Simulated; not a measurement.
Reaction (atomization): `C[B](C)[ZnH]` → B• + 2 C• + 7 H• + Zn (atom)

Program: an electronic-structure code. Geometries: PBE0-D4/def2-TZVP. ΔE: electronic, gas phase. CBS: MP2 limit from def2 TZ/QZ plus the TZ coupled-cluster correction, frozen cores. This one scheme is used for every species, atoms too. DFT in def2-TZVPP. B3LYP here is the variant with VWN-RPA as its local correlation; programs differ in this. HSE06 is defined as in plane-wave codes. Open shells (•) are unrestricted, without spin–orbit coupling. Spin–orbit coupling would lower the free atoms: a little for B, C. Scalar relativity is left out up to krypton.

```json
{"level": "revPBE-D4", "ΔE (kJ/mol)": "3664.6", "difference from CCSD(T)/CBS": "-6.0"}
{"level": "PBE0-D4", "ΔE (kJ/mol)": "3712.5", "difference from CCSD(T)/CBS": "41.9"}
{"level": "B3LYP-D4", "ΔE (kJ/mol)": "3688.2", "difference from CCSD(T)/CBS": "17.6"}
{"level": "r2SCANh-D4", "ΔE (kJ/mol)": "3710.2", "difference from CCSD(T)/CBS": "39.6"}
{"level": "HSE06-D4", "ΔE (kJ/mol)": "3714.2", "difference from CCSD(T)/CBS": "43.6"}
{"level": "ωB97M-V", "ΔE (kJ/mol)": "3703.7", "difference from CCSD(T)/CBS": "33.1"}
{"level": "r2SCANh", "ΔE (kJ/mol)": "3705.4", "difference from CCSD(T)/CBS": "34.8"}
{"level": "HSE06", "ΔE (kJ/mol)": "3699.8", "difference from CCSD(T)/CBS": "29.2"}
{"level": "BHLYP", "ΔE (kJ/mol)": "3602.8", "difference from CCSD(T)/CBS": "-67.8"}
{"level": "CAM-B3LYP", "ΔE (kJ/mol)": "3696.5", "difference from CCSD(T)/CBS": "25.9"}
{"level": "LC-ωPBE", "ΔE (kJ/mol)": "3716.3", "difference from CCSD(T)/CBS": "45.7"}
{"level": "HF/def2-SVP", "ΔE (kJ/mol)": "2874.5", "difference from CCSD(T)/CBS": "-796.1"}
{"level": "SCS-MP2/def2-TZVPP", "ΔE (kJ/mol)": "3623.4", "difference from CCSD(T)/CBS": "-47.2"}
{"level": "MP2/def2-QZVPP", "ΔE (kJ/mol)": "3675.5", "difference from CCSD(T)/CBS": "4.9"}
{"level": "HF/CBS(def2)", "ΔE (kJ/mol)": "2828.5", "difference from CCSD(T)/CBS": "-842.1"}
{"level": "MP2/CBS(def2)", "ΔE (kJ/mol)": "3703.9", "difference from CCSD(T)/CBS": "33.3"}
{"level": "CCSD(T)/CBS", "ΔE (kJ/mol)": "3670.6", "difference from CCSD(T)/CBS": "0"}
```

Largest T1 diagnostic among the species: 0.017.

From BLYP to BHLYP (50 % exact exchange), in def2-TZVPP and without D4, ΔE moves by −12.3 kJ/mol: exact exchange takes away binding that semilocal exchange gives to molecules. In def2-TZVPP, CCSD(T) changes the Hartree–Fock value by +777.0 kJ/mol (the triples alone add +39.4 kJ/mol) and MP2 by +810.3 kJ/mol; breaking electron pairs costs correlation energy, which Hartree–Fock lacks.

For atomizations the MP2-based limit and the directly extrapolated one differ by several kJ/mol either way, and by 10 to 25 for some Ge, Se and Sn compounds, so smaller differences from it don't rank the levels.

Wall times of runs on species here (11 atoms): revPBE-D4/def2-TZVPP single point, 2.3 s; PBE0-D4/def2-TZVPP single point, 2.7 s; r2SCANh-D4/def2-TZVPP single point, 3.5 s; B3LYP-D4/def2-TZVPP single point, 4.3 s; wB97M-V/def2-TZVPP single point, 11 s; PBE0-D4/def2-TZVP vibrational analysis, 2.2 min. They ran on 4 threads of Arm Neoverse V2 (where recorded). Some hosts were shared, and the program was a development build.
